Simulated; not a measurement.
The same atomization along the group B, Ga, In.

Computed with an electronic-structure code on PBE0-D4/def2-TZVP structures; ΔE is electronic, products minus reactants. CCSD(T)/CBS adds triple-zeta CCSD(T) − MP2 to the extrapolated MP2 energy (def2 sets, frozen cores). This one scheme is used for every species, atoms too. For atomizations the MP2-based limit and the directly extrapolated one differ by several kJ/mol either way, and by 10 to 25 for some Ge, Se and Sn compounds, so smaller differences from it don't rank the levels. DFT in def2-TZVPP. Open shells (•) are unrestricted, without spin–orbit coupling. Spin–orbit coupling would lower the free atoms: a little for B, C, O; clearly for Ga; strongly for In. def2 core potentials past Kr. For Ga, In outer-core shells are correlated without core-valence functions, so the limit isn't a true one: a few kJ/mol of doubt a bond, and 10 to 20 or more in all where bonds break to atoms. Scalar relativity is left out up to krypton. One conformer a species, not always the lowest.

```
                                  reaction  PBE0-D4 (kcal/mol)  B2PLYP (kcal/mol)  CCSD(T)/CBS(def2) (kcal/mol)
            `OBCO` → C• + B• + 5 H• + 2 O•               836.2              829.4                         836.2
`O[CH2][GaH][OH]` → C• + Ga• + 5 H• + 2 O•               719.8              716.4                         730.2
`O[CH2][InH][OH]` → C• + In• + 5 H• + 2 O•               689.2              684.3                         700.8
```

Largest T1 diagnostic: 0.015, for `O[CH2][InH][OH]`.

Wall-clock times of runs on species here (9 atoms): PBE0-D4/def2-TZVPP single point (3 runs), 1.9 to 2.1 s each; PBE0-D4/def2-TZVP relaxation (3 runs), 30 to 49 s each; CCSD(T)/def2-TZVPP single point (3 runs), 48 s to 1.8 min each; PBE0-D4/def2-TZVP vibrational analysis (3 runs), 75 s to 1.7 min each. They ran on 2 to 4 threads of Arm Neoverse V1 or Arm Neoverse V2. The hosts were shared with other jobs. The program was a development build.
